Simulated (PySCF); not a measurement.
## Deuteron quadrupole couplings in ZrCpMe3

Compound: ZrCpMe3, C₈H₁₄Zr (singlet state).
Structure used (PBE0-D3(BJ)/def2-SVP), in Å, numbered top down from 1:
```
atom  x, y, z in Å
Zr1   -0.0013    0.0025   -0.4486
C2     0.6736   -1.0110    1.7547
C3    -0.7418   -0.9946    1.7445
C4    -1.1572    0.3594    1.7587
C5    -0.0017    1.1751    1.7812
C6     1.1335    0.3269    1.7787
H7     1.3018   -1.9016    1.7253
H8    -1.3947   -1.8653    1.7277
H9    -2.1869    0.7161    1.7402
H10    0.0092    2.2644    1.7891
H11    2.1745    0.6459    1.7903
C12    2.0754    0.0226   -1.2609
H13    2.6185    0.9643   -1.0644
H14    1.9581   -0.0608   -2.3615
H15    2.7252   -0.8090   -0.9380
C16   -1.0244    1.8042   -1.2739
H17   -2.0883    1.9003   -0.9954
H18   -0.9827    1.6860   -2.3765
H19   -0.5301    2.7611   -1.0310
C20   -1.0408   -1.7711   -1.3146
H21   -2.1114   -1.8471   -1.0558
H22   -0.5713   -2.7418   -1.0771
H23   -0.9799   -1.6366   -2.4145
```

Level: PBE0/pcSseg-1 (def2-TZVP on Zr) (PySCF, non-relativistic but for the core potentials past Kr); Q(2H) = 0.00286 b; rigid geometry, the same for H and D, with no vibrational averaging.

Problem. Rank these positions by the coupling χzz of a deuteron there, largest first.
A. H23 (hydrogen on carbon)
B. H13 (hydrogen on carbon)
C. H10 (hydrogen on carbon)

Solution. C (211 kHz), B (203 kHz), A (196 kHz).

Problem. What are Vzz, η and χzz (234.96 MHz × Q × Vzz) at all hydrogens?

Solution. 
```json
{"atom": "H7", "bonded to": "C2", "bond length (Å)": "1.090", "Vzz (au)": "0.3122", "η": "0.06", "χzz (kHz)": "210"}
{"atom": "H8", "bonded to": "C3", "bond length (Å)": "1.088", "Vzz (au)": "0.3152", "η": "0.07", "χzz (kHz)": "212"}
{"atom": "H9", "bonded to": "C4", "bond length (Å)": "1.090", "Vzz (au)": "0.3128", "η": "0.06", "χzz (kHz)": "210"}
{"atom": "H10", "bonded to": "C5", "bond length (Å)": "1.089", "Vzz (au)": "0.3137", "η": "0.06", "χzz (kHz)": "211"}
{"atom": "H11", "bonded to": "C6", "bond length (Å)": "1.089", "Vzz (au)": "0.3145", "η": "0.07", "χzz (kHz)": "211"}
{"atom": "H13", "bonded to": "C12", "bond length (Å)": "1.105", "Vzz (au)": "0.3017", "η": "0.07", "χzz (kHz)": "203"}
{"atom": "H14", "bonded to": "C12", "bond length (Å)": "1.110", "Vzz (au)": "0.2911", "η": "0.04", "χzz (kHz)": "196"}
{"atom": "H15", "bonded to": "C12", "bond length (Å)": "1.104", "Vzz (au)": "0.3037", "η": "0.07", "χzz (kHz)": "204"}
{"atom": "H17", "bonded to": "C16", "bond length (Å)": "1.104", "Vzz (au)": "0.3032", "η": "0.07", "χzz (kHz)": "204"}
{"atom": "H18", "bonded to": "C16", "bond length (Å)": "1.110", "Vzz (au)": "0.2917", "η": "0.04", "χzz (kHz)": "196"}
{"atom": "H19", "bonded to": "C16", "bond length (Å)": "1.104", "Vzz (au)": "0.3028", "η": "0.07", "χzz (kHz)": "203"}
{"atom": "H21", "bonded to": "C20", "bond length (Å)": "1.104", "Vzz (au)": "0.3029", "η": "0.07", "χzz (kHz)": "204"}
{"atom": "H22", "bonded to": "C20", "bond length (Å)": "1.104", "Vzz (au)": "0.3027", "η": "0.07", "χzz (kHz)": "203"}
{"atom": "H23", "bonded to": "C20", "bond length (Å)": "1.110", "Vzz (au)": "0.2914", "η": "0.04", "χzz (kHz)": "196"}
```

Problem. How does χzz go with the bond length over the 14 C–H bonds?

Solution. A straight-line fit has a slope of -6.5 kHz for each 0.01 Å, with a correlation coefficient of -0.96, over lengths from 1.088 to 1.110 Å. The longer bonds have the smaller couplings here.

Isolated species at its PBE0-D3(BJ)/def2-SVP geometry, gas phase. Atoms past krypton carry effective core potentials; spin–orbit coupling is left out. A larger basis could move these couplings by a tenth or more.

The run behind these numbers computed NMR shieldings as well. Time: 88 s wall (grids of density and orbitals included); peak memory 1.3 GiB. Hardware: an Arm Neoverse V1 with one thread, no GPU, shared host with 32 logical CPUs at a one-minute load of 20.
